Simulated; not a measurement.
Species: Rg. Configuration: [Rn] 5f14 6d10 7s1 (a chosen configuration; the ground configuration is not known).

Method: Dirac Kohn-Sham, PBE, spin-unpolarised, spherical densities, finite nucleus; Fermi nuclear charge, rms radius 6.05 fm (estimated from 0.836 A^(1/3) + 0.57 fm); computed with a radial shooting solver on a logarithmic mesh with Libxc functionals.

Energy parts (eV):
part                       energy
total                 -1257095.07
kinetic                1775741.53
electron-nucleus      -3464372.86
Hartree                 450322.10
exchange-correlation    -18785.84

Orbitals (lengths in bohr, moments of r in powers of bohr; <r^-3> diverges for s and p1/2; r(max) is where P^2 peaks; r(90%) holds 90 % of the orbital's charge):
orbital  occ.  eigenvalue (eV)  r(90%)  <r^-3>      <r^2>    r(max)
1s1/2       2        -186712.0  0.0190       -  0.0001456  0.005412
2s1/2       2        -37754.80  0.0662       -   0.002070   0.03526
2p1/2       2        -36794.19  0.0559       -   0.001336   0.02312
2p3/2       4        -26495.29  0.0735   71560   0.002484   0.03495
3s1/2       2        -10079.55   0.162       -    0.01367    0.1014
3p1/2       2        -9603.928   0.154       -    0.01193   0.09223
3p3/2       4        -7120.267   0.186   19360    0.01790    0.1152
3d3/2       4        -6367.424   0.165    3507    0.01311   0.08712
3d5/2       6        -5937.956   0.173    2352    0.01463   0.09276
4s1/2       2        -2855.482   0.334       -    0.06154    0.2246
4p1/2       2        -2622.200   0.332       -    0.05968    0.2188
4p3/2       4        -1917.696   0.391    5652    0.08383    0.2609
4d3/2       4        -1552.809   0.388   999.4    0.07971    0.2469
4d5/2       6        -1437.859   0.404   646.1    0.08661    0.2577
4f5/2       6        -958.7030   0.387   175.2    0.07446    0.2110
4f7/2       8        -925.0312   0.394   158.9    0.07750    0.2156
5s1/2       2        -726.9441   0.651       -     0.2392    0.4483
5p1/2       2        -623.1160   0.667       -     0.2484    0.4525
5p3/2       4        -423.3692   0.786    1594     0.3461    0.5320
5d3/2       4        -271.6525   0.849   253.5     0.3929    0.5508
5d5/2       6        -243.2097   0.886   160.3     0.4280    0.5734
6s1/2       2        -124.7342    1.34       -      1.016    0.8944
6p1/2       2         -88.0739    1.46       -      1.172    0.9411
5f5/2       6         -65.5155    1.09   31.43     0.6101    0.6211
5f7/2       8         -59.6926    1.12   27.94     0.6410    0.6338
6p3/2       4         -48.1560    1.82   293.5      1.801     1.139
7s1/2       1          -8.3909    3.81       -      7.573     2.160
6d3/2       4          -8.1692    2.70   25.98      3.648     1.396
6d5/2       6          -5.4457    3.03   14.49      4.511     1.492

The highest occupied level is 6d5/2 at -5.446 eV. The electron density at the nucleus is 3.199e+07 e/bohr^3.

The calculation behind this took 0.22 s on one thread (processor not recorded).
